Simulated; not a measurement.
The numbers below are computed, except where a source is named.
Ac LXIX, configuration [Ar] 3d3. Code: a radial shooting solver on a logarithmic mesh with Libxc functionals. Model: non-relativistic Kohn-Sham, LB94 model potential, spin-polarised, spherical densities, point nucleus; open shells are filled with parallel spins first (spin-orbit coupling, left out, can overturn this in heavy ions); relativity is left out, which matters for an element this heavy.

Radial electron density D(r) = 4 pi r^2 rho(r):

r (bohr),D(r) (e/bohr),spin D(r)
0.001151,6.876,0.0000245
0.001452,10.37,0.0000370
0.001845,15.62,0.0000561
0.002327,22.80,0.0000828
0.002958,32.95,0.000123
0.003731,45.70,0.000182
0.004743,61.76,0.000287
0.005981,79.01,0.000510
0.007604,96.27,0.00116
0.009589,109.1,0.00318
0.01219,114.9,0.0102
0.01537,112.7,0.0324
0.01954,106.8,0.105
0.02465,106.6,0.313
0.03133,119.8,0.899
0.03951,140.2,2.28
0.05023,149.0,5.33
0.06335,129.4,10.5
0.08053,94.15,17.6
0.1024,79.10,23.4
0.1291,86.64,23.4
0.1641,78.97,16.3
0.207,44.63,7.44
0.2631,12.94,1.86
0.3318,1.824,0.242
0.4218,0.09090,0.0117
0.532,0.001559,0.000207

D(r) has 3 maxima, at r = 0.0127, 0.0483, 0.139 bohr, and minima at 0.0222, 0.102 bohr, inside which lie 1.95, 11.12 electrons.

Timing: the run behind this took 0.12 s (wall time) on one thread (processor not recorded).
